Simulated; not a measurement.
Input:
A basis named .json is the Basis Set Exchange file of that set.

Input:
```yaml
crystal:
  periodic: [false, false, false]
  atoms:
    - {symbol: In, position_ang: [0.00000000, 0.00000000, 0.00000000]}
    - {symbol: H, position_ang: [-0.00000000, -0.00000000, -1.67028748]}
    - {symbol: H, position_ang: [0.00000000, 0.00000000, 1.67028748]}
basis:
  gaussian:
    orbitals: def2-TZVPPD.json
total_charge: 1
magnetization: {spin_polarized: false}
correlation: {method: ccsd_t, electrons: outside_noble_gas}
```

### Question
Which total energy does the run end on?

### Answer
-190.16994 Eh (CCSD(T)/def2-TZVPPD). The basis has 90 functions.
